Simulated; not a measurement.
A set of 12 reactions (carbene extrusion), with CCSD(T)/CBS values in kJ/mol:

| reaction | ΔE |
| --- | --- |
| `C[SiH](Cl)N=C=O` → `[CH2]` (triplet) + `O=C=N[SiH2]Cl` | 492.2 |
| `OCBF` → `[CH2]` (triplet) + `OBF` | 228.6 |
| `CCCCCl` → `CCCCl` + `[CH2]` (triplet) | 435.9 |
| `CCB(S)O[SiH3]` → `[CH2]` (triplet) + `CB(S)O[SiH3]` | 428.1 |
| `BB[SiH2]C` → `BB[SiH3]` + `[CH2]` (triplet) | 473.8 |
| `CO[SiH](Br)O[SiH3]` → `[CH2]` (triplet) + `O[SiH](Br)O[SiH3]` | 380.3 |
| `COC(N)N` → `[CH2]` (triplet) + `NC(N)O` | 394.7 |
| `BCC(F)Br` → `BCBr` + `[CH]F` | 365.8 |
| `C[O][W]([OH])([OH])([OH])=[S]` → `[CH2]` (triplet) + `[OH][W]([OH])([OH])([OH])=[S]` | 401.3 |
| `[CH3][GeH2][GeH3]` → `[CH2]` (triplet) + `[GeH3][GeH3]` | 465.6 |
| `CC(F)=C(F)F` → `FC=C(F)F` + `[CH2]` (triplet) | 460.4 |
| `OB(Cl)CCl` → `[CH2]` (triplet) + `OB(Cl)Cl` | 347.1 |

Isolated molecules relaxed with PBE0-D4/def2-TZVP; ΔE leaves out vibrations. CBS: MP2 limit from def2 TZ/QZ plus the TZ coupled-cluster correction, frozen cores. Small cases extrapolate CCSD(T) itself. DFT in def2-TZVPP. B3LYP here is the variant with VWN-RPA as its local correlation; programs differ in this. Triplets are unrestricted, without spin–orbit coupling. def2 core potentials past Kr. For Br, Ge, W outer-core shells are correlated without core-valence functions, which leaves a few kJ/mol of doubt a bond. Scalar relativity is left out up to krypton. One conformer a species, not always the lowest. Close contacts that the SMILES don't draw, and that count in the energies: Br···B 2.32 Å in `BCBr`.

(1) Give the mean, mean absolute and largest difference (level minus CCSD(T)/CBS, kJ/mol) for: PBE-D4, r2SCAN-D4, PBE0-D4, ωB97M-V, B2PLYP, r2SCAN, PBE0, B3LYP, HF/def2-TZVPP, SCS-MP2/def2-TZVPP, SCS-MP2/def2-QZVPP, HF/CBS(def2), MP2/CBS(def2), CCSD/CBS(def2). (Estimate.)

The largest T1 diagnostic in the set is 0.022, for `[OH][W]([OH])([OH])([OH])=[S]` (customary mark 0.02).

CCSD(T)/CBS is a level of theory with its own doubt, and the functionals carry their triple-zeta basis error, so these figures describe this set and don't rank the functionals.

Answers

(1) The calculation gave: 
```json
{"level": "PBE-D4", "mean": "7.9", "mean absolute": "7.9", "largest": "17.6"}
{"level": "r2SCAN-D4", "mean": "-17.8", "mean absolute": "21.7", "largest": "-25.3"}
{"level": "PBE0-D4", "mean": "0.3", "mean absolute": "4.4", "largest": "22.7"}
{"level": "ωB97M-V", "mean": "3.0", "mean absolute": "3.1", "largest": "7.8"}
{"level": "B2PLYP", "mean": "-8.4", "mean absolute": "8.5", "largest": "-12.0"}
{"level": "r2SCAN", "mean": "-19.7", "mean absolute": "23.2", "largest": "-27.0"}
{"level": "PBE0", "mean": "-5.2", "mean absolute": "8.3", "largest": "17.0"}
{"level": "B3LYP", "mean": "-15.1", "mean absolute": "15.1", "largest": "-20.7"}
{"level": "HF/def2-TZVPP", "mean": "-136.9", "mean absolute": "136.9", "largest": "-153.2"}
{"level": "SCS-MP2/def2-TZVPP", "mean": "2.1", "mean absolute": "2.7", "largest": "6.2"}
{"level": "SCS-MP2/def2-QZVPP", "mean": "9.4", "mean absolute": "9.4", "largest": "11.6"}
{"level": "HF/CBS(def2)", "mean": "-137.0", "mean absolute": "137.0", "largest": "-154.0"}
{"level": "MP2/CBS(def2)", "mean": "12.8", "mean absolute": "12.8", "largest": "27.0"}
{"level": "CCSD/CBS(def2)", "mean": "-10.5", "mean absolute": "10.5", "largest": "-12.7"}
```

Wall-clock times of runs on species here (3 to 15 atoms): PBE-D4/def2-TZVPP single point (26 runs), 0.5 to 8 s each on 2 to 4 threads, plus one NVIDIA H100 GPU for 4 of the runs; r2SCAN-D4/def2-TZVPP single point (26 runs), 0.91 to 8.5 s each on 2 to 4 threads, plus one NVIDIA H100 GPU for 4 of the runs; B97M-V/def2-TZVPP single point (21 runs), 1.1 to 16 s each on 2 to 4 threads, plus one NVIDIA H100 GPU for 2 of the runs; wB97M-V/def2-TZVPP single point (26 runs), 1.6 to 20 s each on 2 to 4 threads, plus one NVIDIA H100 GPU for 4 of the runs; MP2/def2-QZVPP single point (19 runs), 4 to 37 s each on 2 to 4 threads, plus one NVIDIA H100 GPU for 4 of the runs; PBE0-D4/def2-TZVP vibrational analysis (21 runs), 1.9 s to 3.5 min each on 2 to 4 threads, plus one NVIDIA H100 GPU for 2 of the runs. They ran on various AMD EPYC, Arm Neoverse and Intel Xeon processors (where recorded). Some hosts and some GPUs were shared with other jobs. The program was a development build.
